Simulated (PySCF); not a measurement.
**Excitation energy of Po⁺ by level of theory**

Po⁺ [Xe] 4f14 5d10 6s2 6p3 (4S) → Po⁺ [Xe] 4f14 5d10 6s1 6p4 (4P), as a difference of total energies. Calculation: PySCF 2.14, in aug-cc-pwCVTZ-DK3 with one added diffuse shell each of s, d, f type (12s10p9d6f1g, 138 functions); scalar relativity by spin-free X2C-1e. The calculations carry no spin-orbit coupling.

```json
{"method": "UHF", "excitation energy (eV)": "11.445"}
{"method": "TPSSh", "excitation energy (eV)": "11.821"}
{"method": "revPBE", "excitation energy (eV)": "11.874"}
```

Spin-orbit coupling is strong in these open shells (close to jj coupling). The scalar numbers leave it out and a first-order estimate fails, so it can dominate the gap to the real levels.
